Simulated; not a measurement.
Program: an electronic-structure code.

input.yaml

```yaml
crystal:
  periodic: [false, false, false]
  atoms:
    - { symbol: Ga, position_ang: [-0.117918, 0.00191, -0.188946] }
    - { symbol: H, position_ang: [0.059599, 0.000315, 1.379841] }
    - { symbol: Cl, position_ang: [1.767904, -0.000866, -1.294213] }
    - { symbol: C, position_ang: [-1.755949, 0.002353, -1.282155] }
    - { symbol: H, position_ang: [-2.340695, -0.918162, -1.077326] }
    - { symbol: H, position_ang: [-2.392177, 0.869296, -1.00987] }
    - { symbol: H, position_ang: [-1.514829, 0.047729, -2.360735] }
    - { symbol: C, position_ang: [0.102386, -0.000686, 3.999191] }
    - { symbol: H, position_ang: [-0.48854, -0.92462, 4.054962] }
    - { symbol: H, position_ang: [1.19781, -0.052355, 3.9445] }
    - { symbol: H, position_ang: [-0.39899, 0.974984, 4.050551] }
magnetization:
  spin_polarized: true
  initial_magnetization: 1
basis:
  gaussian: { orbitals: def2-SVP }
hamiltonian:
  xc: pbe
neb:
  order_check: false
  images: 5
  f_tol: 0.03
  max_iterations: 8
  initial_path: linear
  final_atoms:
    - { symbol: Ga, position_ang: [-0.10737607, -0.00126093, -0.53822943] }
    - { symbol: H, position_ang: [0.21939081, 0.00062242, 2.75508199] }
    - { symbol: Cl, position_ang: [1.72975112, -0.00459345, -1.76893725] }
    - { symbol: C, position_ang: [-1.8562241, 0.00166537, -1.56418202] }
    - { symbol: H, position_ang: [-2.40170236, -0.93395905, -1.33186122] }
    - { symbol: H, position_ang: [-2.46147925, 0.8705866, -1.24071293] }
    - { symbol: H, position_ang: [-1.62045334, 0.06236513, -2.64408557] }
    - { symbol: C, position_ang: [0.16688705, 0.00102368, 3.86121284] }
    - { symbol: H, position_ang: [-0.417218, -0.87365417, 4.20334153] }
    - { symbol: H, position_ang: [1.19022882, -0.05315297, 4.27714332] }
```

Command:

```bash
$ dft run input.yaml --threads 4 --pin off --max-ram 5120MiB --backend cpu --events-out ev --progress --plain --runs-dir out
```

Problem. What happens when this is run?

Solution. The input was rejected before any iteration.

```
Error: invalid value for `neb.final_atoms`: lists 10 atoms but crystal.atoms has 11 — the final endpoint must contain the same atoms in the same order
```

Time and hardware: the PBE/def2-SVP path search behind this (11 atoms in its input) lasted 0.03 s of wall time on 4 threads of Intel Xeon at 2.8 GHz (Skylake/Cascade Lake). The host was shared, and the program was a development build.
